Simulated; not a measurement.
Program: an electronic-structure code. Geometries: PBE0-D4/def2-TZVP. ΔE: electronic, gas phase. CCSD(T)/CBS is the MP2 limit (def2-TZVPP, def2-QZVPP) plus CCSD(T) − MP2 in def2-TZVPP, frozen cores. Functionals use def2-TZVPP. B3LYP here is the variant with VWN-RPA as its local correlation; programs differ in this. HSE06 is defined as in plane-wave codes. One conformer a species, not always the lowest.

Consider the formal exchange of groups at a C–Si bond: `BB[SiH2]C` + `c1ccccc1` → `Cc1ccccc1` + `BB[SiH3]`.

```
             level  ΔE (kJ/mol)  difference from CCSD(T)/CBS
            PBE-D4         28.3                         -1.2
         revPBE-D4         26.2                         -3.3
           BLYP-D4         27.7                         -1.8
         r2SCAN-D4         30.4                          0.9
           PBE0-D4         28.3                         -1.2
          B3LYP-D4         28.1                         -1.4
        r2SCANh-D4         30.3                          0.8
        r2SCAN0-D4         30.0                          0.5
          HSE06-D4         28.5                         -1.0
          BHLYP-D4         28.3                         -1.2
      CAM-B3LYP-D4         27.2                         -2.3
           ωB97X-V         27.4                         -2.1
           ωB97M-V         30.3                          0.8
            B2PLYP         29.3                         -0.2
          PBE-QIDH         28.4                         -1.1
               PBE         29.8                          0.3
            revPBE         31.7                          2.2
              BLYP         30.8                          1.3
            r2SCAN         31.0                          1.5
              PBE0         29.7                          0.2
             B3LYP         30.3                          0.8
           r2SCANh         30.9                          1.4
           r2SCAN0         30.7                          1.2
             HSE06         29.7                          0.2
             BHLYP         29.4                         -0.1
         CAM-B3LYP         28.6                         -0.9
           LC-ωPBE         30.0                          0.5
       HF/def2-SVP         21.2                         -8.3
      MP2/def2-SVP         14.6                        -14.9
     CCSD/def2-SVP         15.1                        -14.4
  CCSD(T)/def2-SVP         13.8                        -15.7
     HF/def2-TZVPP         28.1                         -1.4
    MP2/def2-TZVPP         26.8                         -2.7
SCS-MP2/def2-TZVPP         25.8                         -3.7
   CCSD/def2-TZVPP         27.6                         -1.9
    MP2/def2-QZVPP         28.2                         -1.3
SCS-MP2/def2-QZVPP         27.3                         -2.2
      HF/CBS(def2)         28.5                         -1.0
     MP2/CBS(def2)         29.1                         -0.4
    CCSD/CBS(def2)         30.0                          0.5
       CCSD(T)/CBS         29.5                            0
```

Largest T1 diagnostic among the species: 0.015.

Leaving LDA and LC-ωPBE aside and taking each functional with its dispersion term where it has one, the values spread over 4.1 kJ/mol, from revPBE-D4 to r2SCAN-D4. LDA lies −6.5 kJ/mol from PBE without D4. At CCSD(T), def2-SVP lies −15.6 kJ/mol from the extrapolated value and def2-TZVPP −2.4 kJ/mol.

CCSD(T)/CBS has its own doubt, a few kJ/mol and more with outer-core shells, so smaller differences from it don't rank the levels.

Wall-clock times of runs on species here (9 to 15 atoms): revPBE-D4/def2-TZVPP single point (4 runs), 1.1 to 9 s each on 2 to 4 threads, plus one NVIDIA H100 GPU for one of the runs; PBE0-D4/def2-TZVPP single point (4 runs), 1.6 to 7.5 s each on 2 to 4 threads, plus one NVIDIA H100 GPU for one of the runs; CCSD(T)/def2-SVP single point (4 runs), 1.1 to 7 s each on 2 to 4 threads, plus one NVIDIA H100 GPU for one of the runs; r2SCANh-D4/def2-TZVPP single point (4 runs), 2.1 to 8.5 s each on 2 to 4 threads, plus one NVIDIA H100 GPU for one of the runs; B97M-V/def2-TZVPP single point (4 runs), 4.1 to 15 s each on 2 to 4 threads, plus one NVIDIA H100 GPU for one of the runs; PBE0-D4/def2-TZVP vibrational analysis (3 runs), 47 s to 3.5 min each on 2 threads, plus one NVIDIA H100 GPU for one of the runs. They ran on various AMD EPYC, Arm Neoverse and Intel Xeon processors. The hosts and some GPUs were shared, and the program was a development build.
